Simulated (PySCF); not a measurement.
Geometry:
| atom | x (Å) | y (Å) | z (Å) |
| --- | --- | --- | --- |
| Au1 | -0.728 | 0.165 | -2.422 |
| P2 | -0.502 | 0.108 | -0.082 |
| C3 | 0.033 | -1.490 | 0.635 |
| C4 | 0.646 | 1.338 | 0.640 |
| H5 | -1.683 | 0.362 | 0.665 |
| H6 | -0.698 | -2.265 | 0.365 |
| H7 | 0.129 | -1.439 | 1.729 |
| H8 | 1.001 | -1.768 | 0.194 |
| H9 | 1.643 | 1.193 | 0.199 |
| H10 | 0.302 | 2.348 | 0.374 |
| H11 | 0.711 | 1.249 | 1.734 |
| H12 | -0.854 | 0.200 | -4.031 |

Geometry: PBE0-D3(BJ)/def2-SVP; GIAO absolute shieldings from PySCF, gas phase, scalar relativity only through the core potential, averaged over equivalent atoms.

At PBE0/pcSseg-1 (def2-TZVP on Au) (138 basis functions, 27 s wall time on 1 thread of an x86-64 server CPU, shared host):
```tsv
atoms	σ (ppm)
P2	409.0
C3/C4	175.7
H5	26.95
H12	29.83
H6/H7/H8/H9/H10/H11	29.99
```

Estimate the result of repeating the calculation with B3LYP/pcSseg-1 (def2-TZVP on Au).

Results:


```csv
atoms,σ at B3LYP/pcSseg-1 (def2-TZVP on Au),change
P2,381.7,-27.3
C3/C4,169.7,-6.0
H5,27.15,+0.20
H12,30.12,+0.29
H6/H7/H8/H9/H10/H11,30.10,+0.11
```

The largest change is at P2 (phosphorus bonded to 2 C, Au, H). Cost: 138 basis functions, 18 s wall time on 1 thread of an x86-64 server CPU, shared host.

Au is described by an effective core potential, so it has no shielding of its own here; spin–orbit effects on the atoms bonded to it, which can be large, are absent, and the values of these neighbours are rough.
